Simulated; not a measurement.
The mendelevium ion Md31+, 70 electrons, occupied as [Xe] 4f14 5d2. All-electron calculation, scalar-relativistic Kohn-Sham, LB94 model potential, spin-polarised, spherical densities, finite nucleus; open shells are filled with parallel spins first (spin-orbit coupling, left out, can overturn this in heavy ions); Fermi nuclear charge, rms radius 5.89 fm (estimated from 0.836 A^(1/3) + 0.57 fm). Program: a radial shooting solver on a logarithmic mesh with Libxc functionals.

Normalised radial functions P(r) = r R(r), r in bohr:

| r | 5p down |
|---|---|
| 0.002114 | 0.0297 |
| 0.002753 | 0.0443 |
| 0.003556 | 0.0650 |
| 0.00463 | 0.0956 |
| 0.006029 | 0.1387 |
| 0.007851 | 0.1970 |
| 0.01022 | 0.2717 |
| 0.01331 | 0.3595 |
| 0.01733 | 0.4477 |
| 0.02239 | 0.5080 |
| 0.02916 | 0.5010 |
| 0.03796 | 0.3705 |
| 0.04943 | 0.0837 |
| 0.06437 | -0.3148 |
| 0.08382 | -0.6491 |
| 0.1091 | -0.6461 |
| 0.141 | -0.1613 |
| 0.1836 | 0.6086 |
| 0.239 | 0.9940 |
| 0.3113 | 0.4478 |
| 0.4053 | -0.7443 |
| 0.5278 | -1.5670 |
| 0.6872 | -1.3957 |
| 0.8877 | -0.6999 |
| 1.156 | -0.1811 |
| 1.505 | -0.0214 |
| 1.96 | -0.0009 |

5p down: eigenvalue -1123.9 eV, 3 radial nodes at r = 0.0525, 0.149, 0.346 bohr, <r> = 0.581 bohr, 90 % of the charge inside 0.814 bohr.

The run behind this took 0.27 s on one thread (processor not recorded).
